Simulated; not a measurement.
The europium ion Eu4+, configuration [Xe] 4f3 5f2 (not the ground configuration). All-electron calculation, Dirac Kohn-Sham, PBEsol, spin-unpolarised, spherical densities, point nucleus; open shells fill j = l - 1/2 first. Program: a radial shooting solver on a logarithmic mesh with Libxc functionals.

Unscreened Slater integrals over Kohn-Sham orbitals (hartree). Large and small components are both included. Empty in this configuration: 4f7/2.

\begin{tabular}{lr}
integral & value \\ \hline
F0(5f5/2,5f5/2) & 0.30210 \\
F2(5f5/2,5f5/2) & 0.15899 \\
F4(5f5/2,5f5/2) & 0.10567 \\
F0(5f5/2,5p3/2) & 0.37445 \\
F2(5f5/2,5p3/2) & 0.12770 \\
G2(5f5/2,5p3/2) & 0.069469 \\
G4(5f5/2,5p3/2) & 0.047748 \\
F0(5f5/2,4f5/2) & 0.39984 \\
F2(5f5/2,4f5/2) & 0.065921 \\
F4(5f5/2,4f5/2) & 0.027652 \\
G0(5f5/2,4f5/2) & 0.022177 \\
G2(5f5/2,4f5/2) & 0.024152 \\
G4(5f5/2,4f5/2) & 0.017927 \\
F0(5f5/2,5p1/2) & 0.37659 \\
G2(5f5/2,5p1/2) & 0.059501 \\
F0(5f5/2,4f7/2) & 0.39959 \\
F2(5f5/2,4f7/2) & 0.066327 \\
F4(5f5/2,4f7/2) & 0.027827 \\
G2(5f5/2,4f7/2) & 0.024091 \\
G4(5f5/2,4f7/2) & 0.017919 \\
G6(5f5/2,4f7/2) & 0.013695 \\
F0(5p3/2,5p3/2) & 0.62955 \\
F2(5p3/2,5p3/2) & 0.34217 \\
F0(5p3/2,4f5/2) & 0.76042 \\
F2(5p3/2,4f5/2) & 0.25899 \\
G2(5p3/2,4f5/2) & 0.11178 \\
G4(5p3/2,4f5/2) & 0.092360 \\
F0(5p3/2,5p1/2) & 0.64367 \\
G2(5p3/2,5p1/2) & 0.34657 \\
F0(5p3/2,4f7/2) & 0.75941 \\
F2(5p3/2,4f7/2) & 0.26036 \\
G2(5p3/2,4f7/2) & 0.11351 \\
G4(5p3/2,4f7/2) & 0.093572 \\
F0(4f5/2,4f5/2) & 1.2245 \\
F2(4f5/2,4f5/2) & 0.60082 \\
F4(4f5/2,4f5/2) & 0.38095 \\
F0(4f5/2,5p1/2) & 0.78981 \\
G2(4f5/2,5p1/2) & 0.12896 \\
F0(4f5/2,4f7/2) & 1.2199 \\
F2(4f5/2,4f7/2) & 0.59866 \\
F4(4f5/2,4f7/2) & 0.37959 \\
G2(4f5/2,4f7/2) & 0.59726 \\
G4(4f5/2,4f7/2) & 0.37875 \\
G6(4f5/2,4f7/2) & 0.27366 \\
F0(5p1/2,5p1/2) & 0.65921 \\
F0(5p1/2,4f7/2) & 0.78869 \\
G4(5p1/2,4f7/2) & 0.10605 \\
F0(4f7/2,4f7/2) & 1.2153 \\
F2(4f7/2,4f7/2) & 0.59656 \\
F4(4f7/2,4f7/2) & 0.37828 \\
F6(4f7/2,4f7/2) & 0.27331 \\
\end{tabular}

The calculation behind this took 0.19 s on one thread (processor not recorded).
